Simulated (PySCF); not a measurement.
Computed IR spectrum (relative IR intensity) of a molecule C₂H₄F₂OSi. Coordinates come from a B3LYP-D3(BJ)/def2-SVP optimisation. One conformer was computed; it need not be the lowest. Calculation: B3LYP-D3(BJ)/def2-SVP (PySCF). Frequencies are harmonic and unscaled.

Lines under 2 % of the strongest are left out, and lines within 2 cm⁻¹ are merged.

| ν (cm⁻¹) | relative intensity |
|---|---|
| 354 | 2.7 |
| 456 | 5.5 |
| 464 | 2.4 |
| 571 | 2.6 |
| 607 | 5.9 |
| 674 | 2.2 |
| 732 | 6.5 |
| 771 | 31 |
| 834 | 8.7 |
| 945 | 47 |
| 1006 | 25 |
| 1085 | 93 |
| 1131 | 73 |
| 1230 | 100 |
| 1269 | 7.7 |
| 1468 | 2.3 |
| 2243 | 28 |
| 2260 | 39 |
| 3057 | 8.8 |
| 3114 | 4.1 |

Problem. Pick the molecule that these values belong to.
(A) F[C@@H]1CO[Si@H]1F
(B) CC(=O)[SiH](F)F
(C) O=C[SiH2]C(F)F
(D) FC1(F)OC[SiH2]1

Solution. D, FC1(F)OC[SiH2]1
